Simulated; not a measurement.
Reaction (formal exchange of groups at the Al–C bond): `C[CH](C)[AlH][NH2]` + `CO[SiH2][SiH2]Cl` → `[NH2][AlH][SiH2][SiH2]Cl` + `COC(C)C`

Calculated with an electronic-structure code (gas phase, PBE0-D4/def2-TZVP geometries, no zero-point term in ΔE). CBS: MP2 limit from def2 TZ/QZ plus the TZ coupled-cluster correction, frozen cores. Functionals use def2-TZVPP. B3LYP here is the variant with VWN-RPA as its local correlation; programs differ in this. Each species was taken in one conformer, which may not be the lowest.

| level | ΔE (kJ/mol) | difference from CCSD(T)/CBS |
| --- | --- | --- |
| PBE-D4 | 68.0 | -21.5 |
| r2SCAN-D4 | 81.5 | -8.0 |
| B3LYP-D4 | 89.0 | -0.5 |
| ωB97X-V | 84.4 | -5.1 |
| ωB97M-V | 92.9 | 3.4 |
| B2PLYP | 94.8 | 5.3 |
| r2SCAN | 82.2 | -7.3 |
| PBE0 | 75.5 | -14.0 |
| SCS-MP2/def2-TZVPP | 99.9 | 10.4 |
| CCSD/def2-TZVPP | 89.7 | 0.2 |
| CCSD(T)/def2-TZVPP | 85.9 | -3.6 |
| HF/def2-QZVPP | 106.4 | 16.9 |
| MP2/def2-QZVPP | 101.8 | 12.3 |
| SCS-MP2/def2-QZVPP | 102.9 | 13.4 |
| MP2/CBS(def2) | 102.4 | 12.9 |
| CCSD/CBS(def2) | 93.3 | 3.8 |
| CCSD(T)/CBS | 89.5 | 0 |

Largest T1 diagnostic among the species: 0.013.

From PBE to PBE0 (25 % exact exchange), in def2-TZVPP and without D4, ΔE moves by +5.5 kJ/mol. The D4 term adds −3.2 kJ/mol with B3LYP and −2.1 kJ/mol with PBE0; it sums over pairs of atoms, weighted by their polarisabilities, and B3LYP, whose exchange is more repulsive, gets the larger term. In def2-TZVPP, CCSD(T) changes the Hartree–Fock value by −17.9 kJ/mol (the triples alone add −3.8 kJ/mol) and MP2 changes it by −4.9 kJ/mol.

CCSD(T)/CBS has its own doubt, a few kJ/mol and more with outer-core shells, so smaller differences from it don't rank the levels.

Wall-clock times of runs on species here (12 to 15 atoms): PBE-D4/def2-TZVPP single point (4 runs), 3.1 to 7 s each on 2 to 4 threads, plus one NVIDIA H100 GPU for one of the runs; CCSD(T)/def2-TZVPP single point (4 runs), 15 s to 14 min each on 2 to 4 threads, plus one NVIDIA H100 GPU for one of the runs. They ran on various AMD EPYC and Arm Neoverse processors. The hosts and some GPUs were shared, so the times are rough. The program was a development build.
